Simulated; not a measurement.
Values are calculated unless marked as measured or tabulated.
All-electron atom: Es I in [Rn] 5f11 7s2 (the NIST ground configuration).

Code: a radial shooting solver on a logarithmic mesh with Libxc functionals. Model: scalar-relativistic Kohn-Sham, PBE, spin-unpolarised, spherical densities, finite nucleus; Fermi nuclear charge, rms radius 5.85 fm (estimated from 0.836 A^(1/3) + 0.57 fm); hard spherical wall at 20 bohr.

Energy parts (eV):
| part | energy |
|---|---|
| total | -919595.78 |
| kinetic | 1117478.10 |
| electron-nucleus | -2361204.96 |
| Hartree | 338826.63 |
| exchange-correlation | -14695.55 |

Orbitals (lengths in bohr, moments of r in powers of bohr):
orbital	occ.	eigenvalue (eV)	<r>
1s	2	-138987.2	0.01220
2s	2	-26747.92	0.05115
2p	6	-21602.94	0.04873
3s	2	-6908.307	0.1322
3p	6	-5503.724	0.1382
3d	10	-4418.649	0.1262
4s	2	-1832.171	0.2841
4p	6	-1374.669	0.3093
4d	10	-961.3553	0.3197
4f	14	-540.6946	0.3100
5s	2	-418.3670	0.5780
5p	6	-272.1834	0.6549
5d	10	-131.5260	0.7578
6s	2	-57.9254	1.278
6p	6	-24.5549	1.634
5f	11	-4.5618	1.161
7s	2	-3.9990	3.902
7p	0	-0.8556	6.344
6d	0	-0.6375	4.103
6f	0	1.3429	12.65

The highest occupied level is 7s at -3.999 eV. Summed over all electrons, <r^2> = 89.42 bohr^2, which gives a Langevin (diamagnetic) susceptibility term of -70.8 x 10^-6 cm^3/mol. The electron density at the nucleus is 1.256e+07 e/bohr^3 (large components only). The density falls to 0.001 e/bohr^3 at r = 5.04 bohr. The pressure on the wall is 2.83e-07 GPa.

Run time: the run behind this needed 0.17 s of wall time on one thread (processor not recorded).
